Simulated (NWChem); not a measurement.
```tsv
	SMILES	formula	geometry optimised at
A	[SH][Be][OH]	BeH2SO	PBE-D3(BJ)/def2-SVP
B	[CH3][Al]([SH])[Cl]	CH4AlClS	PBE0/def2-SVP
C	[CH3][Al]([I])[OH]	CH4AlIO	PBE0/def2-SVP
D	[Se](I)F	SeIF	PBE-D3(BJ)/def2-SVP
```

### Question
Rank by dipole moment, lowest first, as NWChem gives it at LC-BLYP (range parameter 0.33 per bohr)/def2-SVP; def2 core potentials past Kr. Flexible species stand in one conformer each, which need not be the lowest.

### Answer
C (0.98 D), D (1.69 D), A (2.21 D), B (2.70 D)
